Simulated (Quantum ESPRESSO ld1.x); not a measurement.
Results of a calculation; reference values are marked as such.
Ar+, configuration [Ne] 3s2 3p5 (the NIST ground configuration). Level of theory: Dirac Kohn-Sham, LDA (Slater exchange, Perdew-Zunger correlation), spin-unpolarised, spherical densities, point nucleus; open shells are shared between the two j in proportion to 2j + 1; speed of light set to 13703.6 atomic units (100 times the physical value, a model run) (ld1.x of Quantum ESPRESSO 7.5).

Normalised radial functions P(r) = r R(r) (large component), r in bohr:

r	2s1/2	3s1/2	3p3/2
0.003996	0.1557	0.0535	0.0009
0.005728	0.2162	0.0742	0.0018
0.00821	0.2960	0.1016	0.0036
0.01177	0.3969	0.1362	0.0072
0.01687	0.5162	0.1771	0.0142
0.02418	0.6411	0.2196	0.0273
0.03465	0.7408	0.2531	0.0511
0.04967	0.7586	0.2573	0.0920
0.07119	0.6134	0.2036	0.1570
0.102	0.2265	0.0644	0.2476
0.1463	-0.4060	-0.1580	0.3488
0.2096	-1.1205	-0.3906	0.4140
0.3005	-1.5803	-0.4742	0.3638
0.4307	-1.4955	-0.2465	0.1260
0.6173	-0.9461	0.2767	-0.2807
0.8848	-0.3680	0.7939	-0.6868
1.268	-0.0760	0.9284	-0.8521
1.818	-0.0067	0.6410	-0.6908
2.606	-0.0002	0.2628	-0.3706
3.735	0.0000	0.0570	-0.1206
5.353	0.0000	0.0053	-0.0201

2s1/2: eigenvalue -307.59 eV, 1 radial node at r = 0.118 bohr, <r> = 0.418 bohr, 90 % of the charge inside 0.652 bohr. 3s1/2: eigenvalue -36.386 eV, 2 radial nodes at r = 0.115, 0.519 bohr, <r> = 1.38 bohr, 90 % of the charge inside 2.08 bohr. 3p3/2: eigenvalue -22.217 eV, 1 radial node at r = 0.487 bohr, <r> = 1.55 bohr, 90 % of the charge inside 2.42 bohr.

Run time: the run behind this took 0.6 s of wall time on one thread (processor not recorded).
